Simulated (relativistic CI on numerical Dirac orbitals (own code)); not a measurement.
**Sensitivity of the levels of Rf⁸⁴⁺ to α and to the nuclear radius**

These numbers are calculated, not measured: Dirac-Coulomb-Breit CI, separate exchange-only KLI orbitals for each configuration, derivatives by finite differences, unscaled Slater integrals, QED left out (own radial code, finite nucleus).

Configurations in the expansion (outside the closed core [Ne]): 3s2.3p6.3d2, 3s2.3p5.3d3, 3s2.3p4.3d4, 3s.3p6.3d3, 3s.3p5.3d4, 3s2.3p6.3d.4s, 3s2.3p6.3d.4p, 3s2.3p6.4s2. Levels of other configurations are missing.

With x = (α/α₀)² − 1 an excitation energy changes as ω = ω₀ + qx; K = 2q/ω₀ is the relative enhancement. Terms are leading LS components, so labels can repeat. The field-shift factor is F = δν/δ⟨r²⟩ for the transition from the lowest level.

Lowest level 3s2.3p6.3d2 3F_2.

| Level | ω₀ (cm⁻¹) | q (cm⁻¹) | K | F (GHz/fm²) |
| --- | --- | --- | --- | --- |
| 3s2.3p6.3d2 3P_0 | 316242 | 48390 | 0.306 | 11.2 |
| 3s2.3p6.3d2 3F_3 | 2921191 | 3.095e+06 | 2.12 | 463 |
| 3s2.3p6.3d2 3P_2 | 3050715 | 3.101e+06 | 2.03 | 460 |
| 3s2.3p6.3d2 1G_4 | 3089481 | 3.08e+06 | 1.99 | 466 |
| 3s2.3p6.3d2 3P_1 | 3128257 | 3.131e+06 | 2 | 462 |
| 3s2.3p5.3d3 3D°_2 | 3566426 | 419600 | 0.235 | 327 |
| 3s2.3p5.3d3 3P°_1 | 3662167 | 449200 | 0.245 | 330 |
| 3s2.3p5.3d3 3F°_3 | 3685356 | 405300 | 0.22 | 333 |
| 3s2.3p5.3d3 3P°_0 | 3688432 | 445100 | 0.241 | 322 |
| 3s2.3p6.3d2 3F_4 | 5938445 | 6.191e+06 | 2.08 | 926 |
| 3s2.3p6.3d2 1D_2 | 6056789 | 6.217e+06 | 2.05 | 926 |
| 3s2.3p6.3d2 1S_0 | 6354218 | 6.241e+06 | 1.96 | 942 |
| 3s2.3p5.3d3 5F°_3 | 6358530 | 3.491e+06 | 1.1 | 798 |
| 3s2.3p5.3d3 5G°_4 | 6425000 | 3.475e+06 | 1.08 | 807 |
| 3s2.3p5.3d3 3P°_2 | 6449295 | 3.496e+06 | 1.08 | 792 |
| 3s2.3p5.3d3 3H°_6 | 6497893 | 3.41e+06 | 1.05 | 817 |
| 3s2.3p5.3d3 5D°_2 | 6503515 | 3.513e+06 | 1.08 | 792 |
| 3s2.3p5.3d3 5D°_1 | 6509917 | 3.512e+06 | 1.08 | 772 |
| 3s2.3p5.3d3 3G°_5 | 6514281 | 3.441e+06 | 1.06 | 814 |
| 3s2.3p5.3d3 3G°_3 | 6535769 | 3.483e+06 | 1.07 | 786 |
| 3s2.3p5.3d3 3H°_4 | 6537694 | 3.465e+06 | 1.06 | 784 |
| 3s2.3p5.3d3 5D°_0 | 6540075 | 3.508e+06 | 1.07 | 777 |
| 3s2.3p5.3d3 3G°_4 | 6615280 | 3.467e+06 | 1.05 | 795 |

At this charge energies of transitions that change n are usually good to better than 1 %, and those within a shell (Δn = 0) to a few per cent.
